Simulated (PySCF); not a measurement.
Trends in electronic spectra. The calculation used PySCF 2.14.0, density-fitted response routines, TDDFT CAM-B3LYP/def2-SVPD, vertical, gas phase, core orbitals frozen in the response. Geometries: GFN2-xTB; one conformer of each isolated species. Triplets are in the Tamm–Dancoff approximation.

Task: Rank by computed S1–T1 gap, lowest first.
A. `C[C@@]1(Cl)C=C(Cl)C[SiH2]1`
B. `C[Si@@H](Cl)C1=C(Cl)CC1`
C. `O=Cc1ccc2c(c1)C2`
D. `c1ccc2occc2c1`

Result: C (0.51 eV), D (1.55 eV), A (2.06 eV), B (2.22 eV).

```json
{"SMILES": "O=Cc1ccc2c(c1)C2", "S1−T1 (eV)": "0.51", "S1 (eV)": "3.85", "T1 (eV)": "3.34", "S1 mainly": "H-1→L (89%)", "T1 mainly": "H-1→L (86%)", "f(S1)": "0.000"}
{"SMILES": "c1ccc2occc2c1", "S1−T1 (eV)": "1.55", "S1 (eV)": "5.19", "T1 (eV)": "3.63", "S1 mainly": "H-1→L (47%)", "T1 mainly": "H→L (84%)", "f(S1)": "0.051"}
{"SMILES": "C[C@@]1(Cl)C=C(Cl)C[SiH2]1", "S1−T1 (eV)": "2.06", "S1 (eV)": "6.13", "T1 (eV)": "4.07", "S1 mainly": "H→L (48%)", "T1 mainly": "H→L (80%)", "f(S1)": "0.117"}
{"SMILES": "C[Si@@H](Cl)C1=C(Cl)CC1", "S1−T1 (eV)": "2.22", "S1 (eV)": "6.10", "T1 (eV)": "3.87", "S1 mainly": "H→L (95%)", "T1 mainly": "H→L (84%)", "f(S1)": "0.317"}
```

H and L stand for HOMO and LUMO. For `c1ccc2occc2c1` the leading configurations of S1 and T1 differ. Singlets come from full response and triplets from the Tamm–Dancoff approximation.

Run times: 4 timed runs behind this (TDDFT CAM-B3LYP/def2-SVPD; inputs of 15 to 16 atoms) took 57 s to 2.2 min of wall time each, on one thread of Arm Neoverse V1 or Intel Xeon at 2.7 GHz (where recorded). Some hosts were shared, so the times are rough.
